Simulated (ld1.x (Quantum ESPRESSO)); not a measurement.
## Scattering properties, TM potential for iodine (I)

iodine (I), norm-conserving Troullier–Martins (Kleinman–Bylander form), made with ld1.x (Quantum ESPRESSO) 7.5 (BLYP, scalar-relativistic). Core [Kr] 4d10, reference 5s2 5p5. Waves: 5s (bound): rc 1.80 bohr; 5p (bound): rc 1.75 bohr. Local part: the p channel. Core correction: a·sin(br)/r model core, default radius (core density twice the valence density).

The phase is arctan(r·u′/u) with u = r·R(r), unwrapped; energies in Ry, scanned from -3 to 5 Ry. A pole is an energy at which the radial function vanishes at the test radius. The pseudo phase is shifted by a multiple of π to meet the all-electron one at the reference energy, and phase errors are pseudo minus all-electron; the curves can meet again beyond the range given. Levels narrower than the energy grid can be missing from the lists of poles.

Task: For each channel, where are the poles, and over which energies does the pseudopotential scatter like the atom?

Result:

```csv
channel,radius (bohr),reference energy (Ry),"poles, all-electron","poles, pseudo",unbroken range about the reference energy with phases within 0.05 rad,phase error 1 Ry above the reference energy (rad)
s,1.96,-1.27,2.26,"-0.89, 3.18",below -1.0,-3.075
p,1.96,-0.51,4.29,3.56,below 4.1,-0.013
```

Note: ghost state, extra bound levels that the all-electron valence spectrum of the same l lacks: s at -11.7 eV. A true bound ghost makes a file unfit for plane-wave use.

Phases in the p channel:

| E (Ry) | all-electron | pseudo |
| --- | --- | --- |
| -3.00 | 1.177 | 1.169 |
| -2.52 | 1.118 | 1.111 |
| -2.04 | 1.034 | 1.027 |
| -1.56 | 0.901 | 0.895 |
| -1.08 | 0.673 | 0.669 |
| -0.60 | 0.263 | 0.263 |
| -0.12 | -0.328 | -0.331 |
| 0.36 | -0.815 | -0.826 |
| 0.84 | -1.094 | -1.111 |
| 1.32 | -1.253 | -1.273 |
| 1.80 | -1.353 | -1.376 |
| 2.28 | -1.420 | -1.447 |
| 2.76 | -1.470 | -1.501 |
| 3.24 | -1.508 | -1.545 |
| 3.72 | -1.540 | -1.583 |
| 4.20 | -1.566 | -1.619 |
| 4.68 | -1.590 | -1.656 |

The calculation behind this took 4.8 s of wall time on one thread (processor not recorded).
